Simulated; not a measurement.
`F/C=C/Br` + HI → `Br/C=C/I` + H–F  (substitution at a C–F bond)

Program: an electronic-structure code. Geometries: PBE0-D4/def2-TZVP. ΔE: electronic, gas phase. CCSD(T)/CBS adds triple-zeta CCSD(T) − MP2 to the extrapolated MP2 energy (def2 sets, frozen cores). This one scheme is used for every species. Double bonds are as drawn, so ΔE can hold a change between cis and trans. DFT in def2-TZVPP. B3LYP here is the variant with VWN-RPA as its local correlation; programs differ in this. Elements past krypton have def2 core potentials. For Br, I outer-core shells are correlated without core-valence functions, which leaves a few kJ/mol of doubt a bond. Scalar relativity is left out up to krypton.

Task: Is it downhill or uphill in electronic energy at CCSD(T)/CBS, and by how much? (An estimate is asked.)

Result: Computed: Downhill: ΔE = -49.5 kJ/mol.

Task: What do these levels give: PBE0, B3LYP, r2SCAN0, BHLYP, CCSD(T)/def2-SVP, CCSD/CBS(def2)? (An estimate is asked.)

Result: Computed: PBE0 -29.4, B3LYP -23.0, r2SCAN0 -29.5, BHLYP -20.6, CCSD(T)/def2-SVP -10.3, CCSD/CBS(def2) -44.7 kJ/mol.

Largest T1 diagnostic among the species: 0.010.

In def2-TZVPP, CCSD(T) changes the Hartree–Fock value by −28.9 kJ/mol (the triples alone add −4.8 kJ/mol) and MP2 changes it by −46.7 kJ/mol. Leaving LDA and LC-ωPBE aside and taking each functional with its dispersion term where it has one, the values, not all of them listed here, spread over 18.4 kJ/mol, from PBE-QIDH to CAM-B3LYP-D4. LDA lies +5.4 kJ/mol from PBE without D4. At CCSD(T), def2-SVP lies +39.3 kJ/mol from the extrapolated value and def2-TZVPP +8.6 kJ/mol.

Wall times of runs on species here (2 to 6 atoms): PBE0-D4/def2-TZVPP single point (4 runs), 0.15 to 3.6 s each; B3LYP-D4/def2-TZVPP single point (4 runs), 0.25 to 3.9 s each; PBE0-D4/def2-TZVP relaxation (4 runs), 0.76 to 26 s each; PBE0-D4/def2-TZVP vibrational analysis (4 runs), 1.2 to 92 s each. They ran on 2 to 4 threads of Arm Neoverse V1 or Intel Xeon at 2.6 GHz (where recorded). Some hosts were shared, so the times are rough. The program was a development build.
